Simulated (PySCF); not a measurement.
Compounds:

A. `C(=C)C1=C(F)C=CC1=C`
B. `N#CCC(=O)C(F)(F)F`
C. `C=CO/C(=C\Cl)C(F)(F)F`

Spectrum 1. ¹H NMR (400 MHz, computed): δ 6.80 (m, 1H), 6.71 (m, 1H), 4.71 (m, 1H), 4.66 (m, 1H). ¹³C{¹H} NMR (computed): δ 157.3 (CH), 152.7 (C), 130.0 (C), 129.7 (CH), 99.1 (CH2).

Spectrum 2. ¹H NMR (400 MHz, computed): δ 7.02 (m, 1H), 6.86 (br s, 1H), 6.38 (m, 1H), 6.19 (br s, 1H), 6.19 (m, 1H), 5.68 (m, 1H), 5.25 (m, 1H). ¹³C{¹H} NMR (computed): δ 178.9 (C), 153.6 (C), 136.1 (CH2), 135.1 (CH), 133.3 (CH), 130.9 (CH), 116.0 (C), 113.2 (CH2).

Spectrum 3. ¹H NMR (400 MHz, computed): δ 3.61 (s, 2H). ¹³C{¹H} NMR (computed): δ 190.2 (C), 124.7 (C), 114.1 (C), 28.2 (CH2).

[PySCF 2.14.0 with density-fitted response routines: PBE0/pcSseg-1 with gauge-including orbitals; geometry from GFN2-xTB; one computed conformer; in vacuum; no relativistic terms; fast rotation and ring inversion assumed for equivalent nuclei]

Referencing at the same level of theory: ¹H, ¹³C vs TMS. Splittings of carbon signals by F and P are missing where no couplings were computed. Where no couplings were computed, multiplicities follow the n + 1 count of equivalent neighbours, and m marks all less simple cases (inequivalent or close neighbours, rings, F or P nearby). Shifts are as computed. Against solution values, carbons near 30 ppm lie about +3 ppm off and those near 130 ppm about +5 ppm; carbons on Cl a further +6 ppm (rms about the fit 2.1 ppm; single classes can miss by 10 ppm). Of 1328 compounds with measured shifts, 309 miss one by over three times the rms of a fit or turn the order of signals round; such compounds aren't used in these exercises. Signals without a measured value on file couldn't be tested in this way; 1H shifts scatter by 0.2 ppm about their fit, and single ones miss by 0.5 ppm. Carbons bonded to Cl come out too deshielded.

Which spectrum belongs to which compound?

Answers

1–C, 2–A, 3–B.

- Spectrum 1 (C): 5 ¹³C signals; δC 157.3 is an alkene carbon bearing oxygen; δC 152.7 is an alkene carbon bearing oxygen.
- Spectrum 2 (A): 8 ¹³C signals; δC 153.6 is a fully substituted alkene carbon; δC 136.1 is a terminal =CH2 carbon.
- Spectrum 3 (B): 4 ¹³C signals; δC 190.2 is a ketone carbonyl carbon; δC 124.7 is a CF3 carbon.

Timing: 3 timed runs behind this (PBE0/pcSseg-1 NMR shielding; inputs of 11 to 16 atoms) took 27 to 36 s of wall time each, on one thread of Arm Neoverse V1 or Intel Xeon Platinum 8488C. The hosts were shared with other jobs, which can slow a run.
